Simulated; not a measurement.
## Abstraction of H: AlH(CH3)(SH) + Ga(SH)2 → Al(CH3)(SH) + GaH(SH)2

Species: AlH(CH3)(SH), singlet; Ga(SH)2, doublet; Al(CH3)(SH), doublet; GaH(SH)2, singlet. A radical takes H: the energy is the difference in strength between the Al–H bond broken and the Ga–H bond made.

Shapes, held fixed at every level: PBE0-D4/def2-TZVP. Flexible molecules stand in one conformer, not always the lowest. Programs: an electronic-structure code. Electronic energies: no zero-point or thermal term.

```
               level                    kind  ΔE (kJ/mol)  less CCSD(T)/def2-TZVPP core time (sum over the molecules)
      MP2/def2-TZVPP     perturbation theory        +12.3                     -3.4                                  –
r2SCAN-D4/def2-TZVPP                meta-GGA        +15.0                     -0.7                               42 s
 B3LYP-D4/def2-TZVPP           global hybrid        +22.2                     +6.5                               41 s
  PBE0-D4/def2-TZVPP           global hybrid        +13.6                     -2.1                               28 s
  wB97M-V/def2-TZVPP  range-separated hybrid        +27.5                    +11.8                            1.7 min
   B2PLYP/def2-TZVPP           double hybrid        +21.4                     +5.7                               51 s
     CCSD/def2-TZVPP   coupled cluster or CI        +16.4                     +0.7                                  –
  CCSD(T)/def2-TZVPP   coupled cluster or CI        +15.7                      0.0                            3.2 min
```

The highest level, CCSD(T)/def2-TZVPP, gives ΔE = +15.7 kJ/mol; the levels span +12.3 to +27.5. The column of differences is taken from that level and isn't an error. No measured value is set beside it here. Open shells run unrestricted. Relativity is left out for Ga. Outer-core shells of Ga are correlated in most correlated rows, in sets that cover them unevenly. Core time is wall time times threads, on shared x86 and Arm servers, and rough.

Timing: 27 timed runs behind this (inputs of 5 to 8 atoms) took 2.9 s to 2.4 min of wall time each (median 6.5 s), on 2 threads of AMD EPYC 7R13 (where recorded), plus one NVIDIA H100 GPU for 2 of the runs. For example: PBE0-D4/def2-TZVPP single point (4 runs, 5 to 8 atoms), 2.9 to 4.3 s each on 2 threads; PBE0-D4/def2-TZVP vibrational analysis (3 runs, 6 to 8 atoms), 61 s to 2.4 min each on 2 threads. This isn't a like-for-like benchmark. Some hosts and some GPUs were shared, so the times are rough. The program was a development build.
